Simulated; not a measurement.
CH4AlNSeSi (`[AlH2][N]1[SiH2]C1=[Se]`). Charge 0, multiplicity 1.

Z-matrix (Å, degrees):
```
Si
N 1 1.760
C 1 1.821 2 44.6
H 1 1.478 2 116.7 3 110.3
H 1 1.478 2 116.8 3 -110.3
Al 2 1.819 1 153.2 3 -179.9
Se 3 1.763 1 158.7 2 -179.9
H 6 1.578 2 112.6 1 -0.5
H 6 1.572 2 121.3 1 179.6
```

Q: What are the harmonic wavenumbers in cm⁻¹ at PBE0-D4/def2-TZVP (finite differences of forces, unscaled)? (An estimate is asked.)

A: Computed: 56, 87, 140, 250, 305, 410, 465, 574, 580, 601, 627, 647, 757, 819, 954, 1053, 1367, 1954, 1987, 2251, 2276.

Q: Is this a minimum?

A: Yes, all 21 modes are real.

Q: Give the ideal-gas thermochemistry at 298.15 K and 1 bar (rigid rotor, harmonic oscillator; point group Cs, symmetry number 1).

A: Zero-point energy 108.6 kJ/mol; H(298) − E = 131.0 kJ/mol; entropy 373.0 J/(mol·K), of which translation 172.5, rotation 122.0, vibration 78.5; G(298) − E = 19.8 kJ/mol. Modes under 100 cm⁻¹ are hindered rotations or soft bends, so the harmonic entropy is rough.

Wall times of runs on this molecule (9 atoms): PBE0-D4/def2-TZVP relaxation, 56 s; PBE0-D4/def2-TZVP vibrational analysis, 3.1 min. They ran on 4 threads of Arm Neoverse V1. The hosts were shared, and the program was a development build.
